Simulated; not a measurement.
Reactions of `[NH2][GaH][SiH2]O`.

Isolated molecules relaxed with PBE0-D4/def2-TZVP; ΔE leaves out vibrations. CCSD(T)/CBS is the MP2 limit (def2-TZVPP, def2-QZVPP) plus CCSD(T) − MP2 in def2-TZVPP, frozen cores. This one scheme is used for every species. DFT in def2-TZVPP. B3LYP here is the variant with VWN-RPA as its local correlation; programs differ in this. def2 core potentials past Kr. For Ga, I, Se outer-core shells are correlated without core-valence functions, which leaves a few kJ/mol of doubt a bond. Scalar relativity is left out up to krypton. Each species was taken in one conformer, which may not be the lowest.

| reaction | B3LYP-D4 (kcal/mol) | B2PLYP (kcal/mol) | ωB97X-V (kcal/mol) | PBE0-D4 (kcal/mol) | CCSD(T)/CBS(def2) (kcal/mol) |
| --- | --- | --- | --- | --- | --- |
| `[NH2][GaH][SiH2]O` + HI → `O[SiH2]I` + `[NH2][GaH2]` | -19.6 | -20.7 | -20.6 | -19.8 | -20.8 |
| `[NH2][GaH][SiH2]O` + `[OH][AlH][Cl]` → `O[SiH2][AlH][Cl]` + `[NH2][GaH][OH]` | 24.2 | 24.1 | 22.6 | 22.5 | 23.6 |
| `[NH2][GaH][SiH2]O` + `C=CF` → `C=C(F)[SiH2]O` + `[NH2][GaH2]` | 2.2 | 1.7 | 1.3 | 3.5 | 2.3 |
| `[NH2][GaH][SiH2]O` + H₂Se → `[NH2][GaH][SeH]` + silanol | -22.6 | -24.1 | -23.1 | -22.1 | -23.7 |
| `[NH2][GaH][SiH2]O` + `NBO` → `OBN[SiH2]O` + `[NH2][GaH2]` | -10.9 | -11.8 | -11.7 | -9.3 | -11.7 |
| `[NH2][GaH][SiH2]O` + `C[SiH](F)C=N` → `C[SiH](F)[SiH2]O` + `N=[CH][GaH][NH2]` | 8.1 | 8.3 | 7.6 | 8.1 | 8.1 |
| `[NH2][GaH][SiH2]O` + `CO[SiH](N)O` → `[NH2][GaH][NH2]` + `CO[SiH](O)[SiH2]O` | 15.2 | 15.2 | 14.2 | 15.0 | 14.6 |
| `[NH2][GaH][SiH2]O` + `CC(O)O` → `[NH2][GaH][SiH3]` + `OCC(O)O` | 35.1 | 36.0 | 33.8 | 33.4 | 35.9 |
| `[NH2][GaH][SiH2]O` + NH₃ → `[NH2][GaH][NH2]` + silanol | -5.3 | -7.4 | -6.8 | -3.6 | -7.1 |
| `[NH2][GaH][SiH2]O` + `SS` → `O[SiH2]SS` + `[NH2][GaH2]` | -14.5 | -14.8 | -15.0 | -14.3 | -15.0 |

Largest T1 diagnostic: 0.015, for `[NH2][GaH][SiH3]`.

Wall times of runs on species here (2 to 14 atoms): PBE0-D4/def2-TZVPP single point (26 runs), 0.35 to 14 s each on 2 to 4 threads, plus one NVIDIA H100 GPU for one of the runs; PBE0-D4/def2-TZVP vibrational analysis (21 runs), 3.6 s to 11 min each on 2 to 4 threads, plus one NVIDIA H100 GPU for one of the runs. They ran on various AMD EPYC and Arm Neoverse processors (where recorded). Some hosts and some GPUs were shared with other jobs. The program was a development build.
